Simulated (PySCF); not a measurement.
PySCF input file for Ge(F)3(SH) (F₃GeHS), SMILES [SH][Ge]([F])([F])[F], PBE/def2-TZVP. Geometry: B3LYP-D3(BJ)/def2-SVP. This is a generated structure with no PubChem entry under its InChIKey; it may be hypothetical. One conformer was computed; it need not be the lowest.

```python
import numpy as np
from pyscf import gto, scf, dft, lo
from pyscf.data import radii
from pyscf.prop.polarizability import rks as pol

mol = gto.M(
    atom='''
    F    -0.88231206   -1.13937111   -1.13573153
    Ge   -0.24604220    0.04270053   -0.05792903
    F    -0.47246375    1.53946489   -0.87782770
    F    -1.26378407    0.06354604    1.32616544
    S     1.82408599   -0.33033014    0.54843681
    H     2.25501360   -0.25389315   -0.73471577
    ''',
    basis='def2-TZVP',
    charge=0,
    spin=0,
    max_memory=1600,
    verbose=4,
)
mf = dft.RKS(mol, xc='pbe').density_fit(auxbasis='def2-universal-jkfit')
mf.grids.level = 3
mf.conv_tol = 1e-10
mf.max_cycle = 100
mf.kernel()
mf.analyze()

# [left out here: the lines that compute and print the populations, bond orders and multipoles]
```

It prints:

```
PySCF version 2.14.0

[INPUT] verbose = 4
[INPUT] num. atoms = 6
[INPUT] num. electrons = 76
[INPUT] charge = 0
[INPUT] spin (= nelec alpha-beta = 2S) = 0
[INPUT] symmetry False subgroup None
[INPUT] Mole.unit = angstrom
[INPUT] Symbol           X                Y                Z      unit          X                Y                Z       unit  Magmom
[INPUT]  1 F     -0.882312060000  -1.139371110000  -1.135731530000 AA   -1.667328149801  -2.153099352142  -2.146221542733 Bohr   0.0
[INPUT]  2 Ge    -0.246042200000   0.042700530000  -0.057929030000 AA   -0.464952373085   0.080692307074  -0.109470001362 Bohr   0.0
[INPUT]  3 F     -0.472463750000   1.539464890000  -0.877827700000 AA   -0.892827091285   2.909167020484  -1.658853937557 Bohr   0.0
[INPUT]  4 F     -1.263784070000   0.063546040000   1.326165440000 AA   -2.388205772888   0.120084611901   2.506089477463 Bohr   0.0
[INPUT]  5 S      1.824085990000  -0.330330140000   0.548436810000 AA    3.447022948756  -0.624233495289   1.036395367530 Bohr   0.0
[INPUT]  6 H      2.255013600000  -0.253893150000  -0.734715770000 AA    4.261358111170  -0.479788518403  -1.388411584699 Bohr   0.0

nuclear repulsion = 523.157725657008
number of shells = 66
number of NR pGTOs = 309
number of NR cGTOs = 184
basis = def2-TZVP
ecp = {}


[settings echo left out]
init E= -2774.57820879333
  HOMO = -0.291712185146977  LUMO = -0.100186248040899  gap/eV = 5.21169
cycle= 1 E= -2774.61661463622  delta_E= -0.0384  |g|= 1.39  |ddm|= 2.28
  HOMO = -0.225576670150723  LUMO = -0.0879476877270942  gap/eV = 3.74508
cycle= 2 E= -2773.54704671639  delta_E= 1.07  |g|= 3.08  |ddm|= 2.18
  HOMO = -0.249626843338611  LUMO = -0.0955668106295207  gap/eV = 4.19219
cycle= 3 E= -2774.84102079749  delta_E= -1.29  |g|= 0.33  |ddm|= 1.63
  HOMO = -0.283419725474936  LUMO = -0.0977228124283321  gap/eV = 5.05307
cycle= 4 E= -2774.8564756466  delta_E= -0.0155  |g|= 0.123  |ddm|= 0.296
  HOMO = -0.276850042127272  LUMO = -0.101047050412686  gap/eV = 4.78384
[...]
MO #106 energy= 2.01571707126402   occ= 0
MO #107 energy= 2.05495381515211   occ= 0
MO #108 energy= 2.05585190592752   occ= 0
MO #109 energy= 2.09339797761962   occ= 0
MO #110 energy= 2.22007489733649   occ= 0
MO #111 energy= 2.22116184788451   occ= 0
MO #112 energy= 2.29323446674588   occ= 0
MO #113 energy= 2.35469835929171   occ= 0
MO #114 energy= 2.37180014278022   occ= 0
MO #115 energy= 2.38648873036411   occ= 0
MO #116 energy= 2.40826466067788   occ= 0
MO #117 energy= 2.46299793776336   occ= 0
MO #118 energy= 2.46760371794147   occ= 0
MO #119 energy= 2.51800178116401   occ= 0
MO #120 energy= 2.58600699292945   occ= 0
MO #121 energy= 2.60404769680894   occ= 0
MO #122 energy= 2.68999499712404   occ= 0
MO #123 energy= 2.72753227129136   occ= 0
MO #124 energy= 2.74003807254303   occ= 0
MO #125 energy= 2.80368913298219   occ= 0
MO #126 energy= 3.15054488046114   occ= 0
MO #127 energy= 3.19136765768616   occ= 0
MO #128 energy= 3.1924566121579    occ= 0
MO #129 energy= 3.20992131537797   occ= 0
MO #130 energy= 3.24263808806109   occ= 0
MO #131 energy= 3.25631874675709   occ= 0
MO #132 energy= 3.31222035787568   occ= 0
MO #133 energy= 3.40848642493754   occ= 0
MO #134 energy= 3.41628473317158   occ= 0
MO #135 energy= 3.83172167197714   occ= 0
MO #136 energy= 3.92777391115476   occ= 0
MO #137 energy= 3.93451195014017   occ= 0
MO #138 energy= 4.52866290642853   occ= 0
MO #139 energy= 4.80323845330863   occ= 0
MO #140 energy= 4.8317520142621    occ= 0
MO #141 energy= 5.62661466854878   occ= 0
MO #142 energy= 6.68693623517786   occ= 0
MO #143 energy= 6.69852768871632   occ= 0
MO #144 energy= 6.69867249250377   occ= 0
MO #145 energy= 6.7123621795461    occ= 0
MO #146 energy= 6.71272834454163   occ= 0
MO #147 energy= 6.71407164634525   occ= 0
MO #148 energy= 6.71660149552635   occ= 0
MO #149 energy= 6.7167981187818    occ= 0
MO #150 energy= 6.71721399921517   occ= 0
MO #151 energy= 6.71975954399516   occ= 0
MO #152 energy= 6.71985894865633   occ= 0
MO #153 energy= 6.73658685571415   occ= 0
MO #154 energy= 6.7601559098906    occ= 0
MO #155 energy= 6.76053557563331   occ= 0
MO #156 energy= 6.76642248737106   occ= 0
MO #157 energy= 6.77867034657932   occ= 0
MO #158 energy= 6.78262019609496   occ= 0
MO #159 energy= 6.78387206220121   occ= 0
MO #160 energy= 6.8173107809336    occ= 0
MO #161 energy= 6.81921346237602   occ= 0
MO #162 energy= 6.81955862797673   occ= 0
MO #163 energy= 8.07626764559099   occ= 0
MO #164 energy= 8.09524078434177   occ= 0
MO #165 energy= 8.09578341166024   occ= 0
MO #166 energy= 8.12892595246698   occ= 0
MO #167 energy= 8.13078045075492   occ= 0
MO #168 energy= 8.16674662447046   occ= 0
MO #169 energy= 8.34319183568846   occ= 0
MO #170 energy= 8.35945128049821   occ= 0
MO #171 energy= 8.36402549021769   occ= 0
MO #172 energy= 8.37234620338165   occ= 0
MO #173 energy= 8.41965732691694   occ= 0
MO #174 energy= 8.44212075255308   occ= 0
MO #175 energy= 8.63549864864386   occ= 0
MO #176 energy= 8.64437599487223   occ= 0
MO #177 energy= 8.70909067354932   occ= 0
MO #178 energy= 8.73833599947749   occ= 0
MO #179 energy= 8.73910751086777   occ= 0
MO #180 energy= 8.90868075166014   occ= 0
MO #181 energy= 18.5508868567324   occ= 0
MO #182 energy= 56.3567455304427   occ= 0
MO #183 energy= 56.4967874667714   occ= 0
MO #184 energy= 56.5020882165432   occ= 0
 ** Mulliken pop on meta-lowdin orthogonal AOs  **
 ** Mulliken pop  **
pop of  0 F 1s            1.99995
pop of  0 F 2s            1.87567
pop of  0 F 3s            0.00268
pop of  0 F 4s            0.00044
pop of  0 F 5s            0.00004
pop of  0 F 2px           1.89497
pop of  0 F 2py           1.82737
pop of  0 F 2pz           1.84039
pop of  0 F 3px           0.00183
pop of  0 F 3py           0.00084
pop of  0 F 3pz           0.00095
pop of  0 F 4px           0.00017
pop of  0 F 4py           0.00037
pop of  0 F 4pz           0.00031
pop of  0 F 3dxy          0.00115
pop of  0 F 3dyz          0.00204
pop of  0 F 3dz^2         0.00106
pop of  0 F 3dxz          0.00098
pop of  0 F 3dx2-y2       0.00100
pop of  0 F 4dxy          0.00019
pop of  0 F 4dyz          0.00038
pop of  0 F 4dz^2         0.00015
pop of  0 F 4dxz          0.00017
pop of  0 F 4dx2-y2       0.00016
pop of  0 F 4f-3          0.00002
pop of  0 F 4f-2          0.00005
pop of  0 F 4f-1          0.00004
pop of  0 F 4f+0          0.00002
pop of  0 F 4f+1          0.00001
pop of  0 F 4f+2          0.00004
pop of  0 F 4f+3          0.00002
pop of  1 Ge 1s           1.99998
pop of  1 Ge 2s           1.99964
pop of  1 Ge 3s           1.99885
pop of  1 Ge 4s           0.92582
pop of  1 Ge 5s           0.01403
pop of  1 Ge 6s           0.00104
pop of  1 Ge 2px          1.99995
pop of  1 Ge 2py          1.99995
pop of  1 Ge 2pz          1.99995
pop of  1 Ge 3px          1.99976
pop of  1 Ge 3py          1.99976
pop of  1 Ge 3pz          1.99976
pop of  1 Ge 4px          0.57900
pop of  1 Ge 4py          0.48057
pop of  1 Ge 4pz          0.45164
pop of  1 Ge 5px          0.01748
pop of  1 Ge 5py          0.01648
pop of  1 Ge 5pz          0.01770
pop of  1 Ge 6px          0.00030
pop of  1 Ge 6py          0.00017
pop of  1 Ge 6pz          0.00024
pop of  1 Ge 3dxy         1.99930
pop of  1 Ge 3dyz         1.99926
pop of  1 Ge 3dz^2        1.99941
pop of  1 Ge 3dxz         1.99902
pop of  1 Ge 3dx2-y2      1.99920
pop of  1 Ge 4dxy         0.00835
pop of  1 Ge 4dyz         0.00706
pop of  1 Ge 4dz^2        0.00821
pop of  1 Ge 4dxz         0.00558
pop of  1 Ge 4dx2-y2      0.00751
pop of  1 Ge 5dxy         0.00400
pop of  1 Ge 5dyz         0.00175
pop of  1 Ge 5dz^2        0.00310
pop of  1 Ge 5dxz         0.00172
pop of  1 Ge 5dx2-y2      0.00253
pop of  1 Ge 6dxy         0.00044
pop of  1 Ge 6dyz         0.00058
pop of  1 Ge 6dz^2        0.00050
pop of  1 Ge 6dxz         0.00111
pop of  1 Ge 6dx2-y2      0.00062
pop of  1 Ge 4f-3         0.00149
pop of  1 Ge 4f-2         0.00173
pop of  1 Ge 4f-1         0.00236
pop of  1 Ge 4f+0         0.00124
pop of  1 Ge 4f+1         0.00062
pop of  1 Ge 4f+2         0.00205
pop of  1 Ge 4f+3         0.00140
pop of  2 F 1s            1.99995
pop of  2 F 2s            1.87565
pop of  2 F 3s            0.00268
pop of  2 F 4s            0.00044
pop of  2 F 5s            0.00004
pop of  2 F 2px           1.92350
pop of  2 F 2py           1.76331
pop of  2 F 2pz           1.87599
pop of  2 F 3px           0.00191
pop of  2 F 3py           0.00062
pop of  2 F 3pz           0.00110
pop of  2 F 4px           0.00012
pop of  2 F 4py           0.00050
pop of  2 F 4pz           0.00022
pop of  2 F 3dxy          0.00116
pop of  2 F 3dyz          0.00216
pop of  2 F 3dz^2         0.00085
pop of  2 F 3dxz          0.00037
pop of  2 F 3dx2-y2       0.00170
pop of  2 F 4dxy          0.00017
pop of  2 F 4dyz          0.00039
pop of  2 F 4dz^2         0.00013
pop of  2 F 4dxz          0.00006
pop of  2 F 4dx2-y2       0.00030
pop of  2 F 4f-3          0.00004
pop of  2 F 4f-2          0.00002
pop of  2 F 4f-1          0.00004
pop of  2 F 4f+0          0.00002
pop of  2 F 4f+1          0.00000
pop of  2 F 4f+2          0.00006
pop of  2 F 4f+3          0.00003
pop of  3 F 1s            1.99995
pop of  3 F 2s            1.87278
pop of  3 F 3s            0.00236
pop of  3 F 4s            0.00045
pop of  3 F 5s            0.00004
pop of  3 F 2px           1.84993
pop of  3 F 2py           1.92558
pop of  3 F 2pz           1.78748
pop of  3 F 3px           0.00150
pop of  3 F 3py           0.00128
pop of  3 F 3pz           0.00072
pop of  3 F 4px           0.00023
pop of  3 F 4py           0.00012
pop of  3 F 4pz           0.00044
pop of  3 F 3dxy          0.00056
pop of  3 F 3dyz          0.00095
pop of  3 F 3dz^2         0.00174
pop of  3 F 3dxz          0.00243
pop of  3 F 3dx2-y2       0.00068
pop of  3 F 4dxy          0.00008
pop of  3 F 4dyz          0.00014
pop of  3 F 4dz^2         0.00028
pop of  3 F 4dxz          0.00044
pop of  3 F 4dx2-y2       0.00012
pop of  3 F 4f-3          0.00001
pop of  3 F 4f-2          0.00003
pop of  3 F 4f-1          0.00002
pop of  3 F 4f+0          0.00003
pop of  3 F 4f+1          0.00008
pop of  3 F 4f+2          0.00004
pop of  3 F 4f+3          0.00001
pop of  4 S 1s            1.99999
pop of  4 S 2s            1.99962
pop of  4 S 3s            1.73976
pop of  4 S 4s            0.00233
pop of  4 S 5s            0.00022
pop of  4 S 2px           1.99980
pop of  4 S 2py           1.99988
pop of  4 S 2pz           1.99982
pop of  4 S 3px           1.24348
pop of  4 S 3py           1.87346
pop of  4 S 3pz           1.30632
pop of  4 S 4px           0.00767
pop of  4 S 4py           0.00080
pop of  4 S 4pz           0.00640
pop of  4 S 5px           0.00043
pop of  4 S 5py           0.00022
pop of  4 S 5pz           0.00029
pop of  4 S 6px           0.00025
pop of  4 S 6py           0.00010
pop of  4 S 6pz           0.00019
pop of  4 S 3dxy          0.00327
pop of  4 S 3dyz          0.00367
pop of  4 S 3dz^2         0.01219
pop of  4 S 3dxz          0.00607
pop of  4 S 3dx2-y2       0.00651
pop of  4 S 4dxy          0.00023
pop of  4 S 4dyz          0.00021
pop of  4 S 4dz^2         0.00019
pop of  4 S 4dxz          0.00076
pop of  4 S 4dx2-y2       0.00024
pop of  4 S 4f-3          0.00053
pop of  4 S 4f-2          0.00007
pop of  4 S 4f-1          0.00013
pop of  4 S 4f+0          0.00020
pop of  4 S 4f+1          0.00026
pop of  4 S 4f+2          0.00041
pop of  4 S 4f+3          0.00052
pop of  5 H 1s            0.84794
pop of  5 H 2s            0.00892
pop of  5 H 3s            0.00153
pop of  5 H 2px           0.00095
pop of  5 H 2py           0.00099
pop of  5 H 2pz           0.00344
 [note: PySCF takes these on meta-Lowdin orbitals]
 ** Mulliken atomic charges  **
charge of    0F =     -0.45347
charge of    1Ge =      1.43777
charge of    2F =     -0.45353
charge of    3F =     -0.45050
charge of    4S =     -0.21648
charge of    5H =      0.13622
Dipole moment(X, Y, Z, Debye):  2.45483, -0.34653, -0.16035
Mulliken charges [-0.2964  0.9688 -0.2964 -0.2968 -0.2705  0.1914] spin [0. 0. 0. 0. 0. 0.]
lowdin charges [-0.085   0.0273 -0.0851 -0.0801  0.1471  0.0758] spin [0. 0. 0. 0. 0. 0.]
meta_lowdin charges [-0.4535  1.4378 -0.4535 -0.4505 -0.2165  0.1362] spin [0. 0. 0. 0. 0. 0.]
IAO charges [-0.4741  1.5153 -0.4742 -0.4731 -0.2265  0.1325] spin [0. 0. 0. 0. 0. 0.]
bond order F1-Ge2: Mayer 1.043, Wiberg (Lowdin) 1.543
bond order Ge2-F3: Mayer 1.043, Wiberg (Lowdin) 1.543
bond order Ge2-F4: Mayer 1.048, Wiberg (Lowdin) 1.553
bond order Ge2-S5: Mayer 1.132, Wiberg (Lowdin) 1.619
bond order Ge2-H6: Mayer 0.020, Wiberg (Lowdin) 0.101
bond order S5-H6: Mayer 0.927, Wiberg (Lowdin) 1.003
dipole / D [ 2.4548 -0.3465 -0.1604] traceless quadrupole (Buckingham) / D A [[ 4.608  -1.0328 -2.549 ]
 [-1.0328 -3.997  -0.0108]
 [-2.549  -0.0108 -0.611 ]]
ESP charges [-0.2122  0.5337 -0.2094 -0.1591 -0.1475  0.1945]
Isotropic polarizability 45.2675508082
Polarizability anisotropy 15.4130562042
 [note: both in bohr^3. PySCF takes this anisotropy from the diagonal elements alone; the off-diagonal ones (xy -2.95, xz 3.28, yz -0.97) are not zero in this frame, so the rotation-invariant anisotropy is larger]
```

The run converged.

Cost: about 40 core-seconds (a rough figure).
